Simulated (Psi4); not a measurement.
Here is a job for Psi4.
```
memory 2 GB

molecule {
0 2
  C    -0.00000000   -0.00000000   -0.61154216
  N     0.00000000    0.00000000    0.52417899
}

set basis 6-311g**
set reference uks

energy('wb97x')
print_variables()
```

Question: What does this run give for the <S^2>, total energy?

Answer: 
```json
{
  "<S^2>": "0.763",
  "total_energy": "-185.404478 Ry"
}
```

These values belong to the state on which the SCF converged, which isn't shown to be the lowest.
